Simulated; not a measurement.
Energy needed to pull apart CH₂BFSi, singlet, into free ground-state atoms, from the structure below (displaced at random from a GFN2-xTB minimum); no zero-point or spin–orbit terms; open-shell atoms are treated unrestricted, in their ground-state multiplicity.

```
atom    x (Å)    y (Å)    z (Å)
  F1  -0.2618  -1.9179   0.0268
  B2   0.7809  -1.0019  -0.0608
  C3   0.4964   0.4891  -0.0191
 Si4  -0.9240   1.4319   0.0571
  H5   1.8466  -1.4476  -0.1191
  H6  -2.0236   2.4365   0.1771
```

Basis: def2-TZVPP; cores frozen in the correlated methods. B3LYP uses VWN-RPA correlation.

```csv
method,atomization energy (eV)
PBE-D4,22.99
BLYP-D4,?
r2SCAN-D4,22.36
PBE0-D4,?
B3LYP-D4,22.10
wB97M-V,22.02
HF,15.10
MP2,22.45
CCSD,20.86
CCSD(T),21.55
```

(1) What does BLYP-D4 give? (An estimate is asked for; the value comes from the calculation.)

(2) What does PBE0-D4 give? (Judge from chemistry; the value comes from the calculation.)

The T1 diagnostic stays at or below 0.023. The restricted Hartree–Fock reference is unstable towards an unrestricted one here.

Results:

(1) By the calculation: 22.48 eV, which is about 0.93 eV more than CCSD(T)/def2-TZVPP.

(2) The calculation gives: 22.08 eV, which is about 0.53 eV more than CCSD(T)/def2-TZVPP.

In triple zeta the MP2 and coupled-cluster atomization energies are still short of their basis limit by a few kcal/mol a bond, whereas those of the functionals are nearly converged, so these differences are not deviations from converged CCSD(T).

For scale, one of the runs: CCSD(T)/def2-TZVPP forces, 163 basis functions (an equivalent command: `dft run in.yaml --threads 4`). Hardware: 4 CPU threads, shared host. Wall time 65 s; peak host memory 2.4 GiB.
